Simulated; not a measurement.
Results of a calculation; reference values are marked as such.
Spin polarisation of the 7s1 shell in the rutherfordium ion Rf3+. Start: [Rn] 5f14 7s(up 0.5, down 0.5); electrons of 7s are moved from spin down to spin up, other shells keep equal spins. Level of theory: non-relativistic Kohn-Sham, TPSS, spin-polarised, spherical densities, point nucleus; meta-GGA in the generalised Kohn-Sham scheme (a radial shooting solver on a logarithmic mesh with Libxc functionals).

| moment (Bohr magnetons) | E - E(0) (eV) | e(7s up) (eV) | e(7s down) (eV) | 6p down minus up (eV) |
|---|---|---|---|---|
| 0 | 0.000 | -23.323 | -23.323 | 0.000 |
| 0.25 | -0.017 | -23.475 | -23.206 | 0.047 |
| 0.5 | -0.065 | -23.641 | -23.154 | 0.092 |
| 0.75 | -0.135 | -23.797 | -23.179 | 0.134 |
| 1 | -0.226 | -23.916 | -22.842 | 0.170 |

At moment 1 the spin-polarisation energy is -0.226 eV and the 7s exchange splitting 1.075 eV, that is 1.075 eV per Bohr magneton; E = -I m^2/4 would give I = 0.903 eV.

Cost: 5 timed runs behind this took 0.3 to 0.31 s of wall time each (median 0.31 s), on one thread (processor not recorded).
